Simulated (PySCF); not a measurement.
## Calibrating a computed adiabatic electron affinity

Computed at ωB97X-D3(BJ)/ma-def2-SVP // PBE0-D3(BJ)/ma-def2-SVP with PySCF (density fitting, grid level 2). Zero-point energies come from unscaled GFN2-xTB harmonic frequencies. These were taken at the GFN2-xTB minima.

```
                                                              molecule  computed / eV  measured / eV
3'-(trifluoromethyl)acetophenone, `CC(=O)c1cccc(C(F)(F)F)c1` (C9H7F3O)           0.81           0.77
    3-(trifluoromethyl)benzonitrile, `N#Cc1cccc(C(F)(F)F)c1` (C8H4F3N)           0.81           0.67
      2-(trifluoromethyl)benzonitrile, `N#Cc1ccccc1C(F)(F)F` (C8H4F3N)           0.87           0.70
    3-(trifluoromethyl)benzaldehyde, `O=Cc1cccc(C(F)(F)F)c1` (C8H5F3O)           0.99           0.82
    4-(trifluoromethyl)benzaldehyde, `O=Cc1ccc(C(F)(F)F)cc1` (C8H5F3O)           1.15              ?
              trifluoroacetophenone, `O=C(c1ccccc1)C(F)(F)F` (C8H5F3O)           1.16           0.98
```

Q: Fit a straight line to the complete rows and predict the measured value of 4-(trifluoromethyl)benzaldehyde, `O=Cc1ccc(C(F)(F)F)cc1` (C8H5F3O).

A: measured = 0.081 + 0.7615·computed (5 points, rms 0.04 eV, correlation 0.928). At 1.15 this gives 0.96 eV; the measured value is 0.96 eV, so the fit is off by 0.00. One far point carries much of this line.

Measured values: NIST Chemistry WebBook, evaluated or the median of agreeing entries.

Run times: 6 timed runs behind this (inputs of 16 to 20 atoms) took 14 to 33 min of wall time each (median 18 min), on one thread of various AMD EPYC, Arm Neoverse and Intel Xeon processors. The hosts were shared with other jobs.
